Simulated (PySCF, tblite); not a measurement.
Isomers of C7H13FSSi. Level: GFN2-xTB in tblite, geometry and Hessian alike; calculated harmonic values, unscaled, isolated species. This tight-binding method is rough: wavenumbers can miss measured ones by several per cent, in bad cases by 10 to 20. Modes of hydrogen on silicon can be 10 to 20 % off. One conformer each.

Electronic energies: PBE0/pcSseg-1 single points on the GFN2-xTB geometries (PySCF, gas phase).

```csv
SMILES,"electronic energy, lowest = 0 (kJ/mol)"
C[C@@H]1[C@@H](F)[C@]12CC[SiH2]CS2,215.7
CCC[C@@H]1C[Si@@H](F)CC1=S,0.0
CS/C(=C/C1CCC1)[SiH2]F,141.9
C=C(C)[C@@](C)([SiH3])C(=S)CF,321.6
CC(C)[C@@H]1C[Si@H](F)CC1=S,1.7
C=CC[C@@]1(F)CS[SiH2][C@H]1C,134.2
```

Problem. How do GFN2-xTB zero-point energies change the relative energies?

Solution. 
```tsv
SMILES	ZPE (kJ/mol)	of it from modes above 1550 cm⁻¹	electronic (kJ/mol)	with ZPE, lowest = 0 (kJ/mol)	lowest mode (cm⁻¹)	rings
CCC[C@@H]1C[Si@@H](F)CC1=S	483.5	228.9	0.0	0.0	43	1
CC(C)[C@@H]1C[Si@H](F)CC1=S	482.5	229.8	1.7	0.7	23	1
C=CC[C@@]1(F)CS[SiH2][C@H]1C	473.5	237.5	134.2	124.3	64	1
CS/C(=C/C1CCC1)[SiH2]F	471.4	236.4	141.9	129.8	21	1
C[C@@H]1[C@@H](F)[C@]12CC[SiH2]CS2	473.4	224.8	215.7	205.6	67	2
C=C(C)[C@@](C)([SiH3])C(=S)CF	459.5	232.3	321.6	297.7	50	0
```

The zero-point energies span 24.0 kJ/mol, from `C=C(C)[C@@](C)([SiH3])C(=S)CF` to `CCC[C@@H]1C[Si@@H](F)CC1=S`. The order is unchanged.

Problem. And how do the electronic energies of GFN2-xTB itself compare?

Solution. `CCC[C@@H]1C[Si@@H](F)CC1=S` 0.8; `CC(C)[C@@H]1C[Si@H](F)CC1=S` 0.0; `C=CC[C@@]1(F)CS[SiH2][C@H]1C` 116.1; `CS/C(=C/C1CCC1)[SiH2]F` 72.7; `C[C@@H]1[C@@H](F)[C@]12CC[SiH2]CS2` 196.7; `C=C(C)[C@@](C)([SiH3])C(=S)CF` 245.3 kJ/mol, lowest = 0. Against the energies above, taken from the same isomer `CCC[C@@H]1C[Si@@H](F)CC1=S`, the largest difference is 77.1 kJ/mol.

Problem. What do entropy and thermal enthalpy add at 298.15 K and 1 bar (rigid rotor, harmonic oscillator, one conformer each)?

Solution. 
```tsv
SMILES	point group	symmetry number	S (J/(mol K))	H − H(0) (kJ/mol)	ZPE + H − H(0) − TS (kJ/mol)
CCC[C@@H]1C[Si@@H](F)CC1=S	C1	1	465.2	34.46	379.2
C=CC[C@@]1(F)CS[SiH2][C@H]1C	C1	1	451.4	34.47	373.4
C[C@@H]1[C@@H](F)[C@]12CC[SiH2]CS2	C1	1	438.9	33.29	375.8
C=C(C)[C@@](C)([SiH3])C(=S)CF	C1	1	473.4	37.73	356.1
```

Not tabulated: `CC(C)[C@@H]1C[Si@H](F)CC1=S` (lowest mode only 23 cm⁻¹); `CS/C(=C/C1CCC1)[SiH2]F` (lowest mode only 21 cm⁻¹).

Wall time of the runs with 23 atoms in the input: PBE0/pcSseg-1 NMR shielding in PySCF (6 runs), 65 s to 3.4 min each. They ran on one thread of various Arm Neoverse and Intel Xeon processors. The hosts were shared with other jobs.
